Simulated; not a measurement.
Reaction (silylene formation by 1,1-elimination): `FC(F)([SiH3])Cl` → `FC(F)Cl` + `[SiH2]`

Isolated molecules relaxed with PBE0-D4/def2-TZVP; ΔE leaves out vibrations. CBS: MP2 limit from def2 TZ/QZ plus the TZ coupled-cluster correction, frozen cores. This one scheme is used for every species. Functionals use def2-TZVPP. B3LYP here is the variant with VWN-RPA as its local correlation; programs differ in this.

```tsv
level	ΔE (kcal/mol)	difference from CCSD(T)/CBS
ωB97X-V	52.9	2.5
ωB97M-V	49.7	-0.7
B2PLYP	48.9	-1.5
PBE	50.0	-0.4
r2SCAN	55.0	4.6
PBE0	50.8	0.4
B3LYP	46.6	-3.8
MP2/def2-TZVPP	52.4	2.0
HF/CBS(def2)	43.7	-6.7
MP2/CBS(def2)	54.7	4.3
CCSD(T)/CBS	50.4	0
```

Largest T1 diagnostic among the species: 0.014.

In def2-TZVPP, CCSD(T) changes the Hartree–Fock value by +4.6 kcal/mol (the triples alone add +1.5 kcal/mol) and MP2 changes it by +8.9 kcal/mol. The D4 term adds +3.2 kcal/mol with B3LYP and +1.7 kcal/mol with PBE0; it sums over pairs of atoms, weighted by their polarisabilities, and B3LYP, whose exchange is more repulsive, gets the larger term. From PBE to PBE0 (25 % exact exchange), in def2-TZVPP and without D4, ΔE moves by +0.8 kcal/mol.

CCSD(T)/CBS has its own doubt, a few kJ/mol and more with outer-core shells, so smaller differences from it don't rank the levels.

Wall-clock times of runs on species here (3 to 8 atoms): PBE0-D4/def2-TZVPP single point (3 runs), 0.25 to 2.5 s each on 2 to 4 threads; PBE0-D4/def2-TZVP vibrational analysis (2 runs), 0.9 to 28 s each on 2 threads. The processor was Arm Neoverse V1 (where recorded). Some hosts were shared with other jobs. The program was a development build.
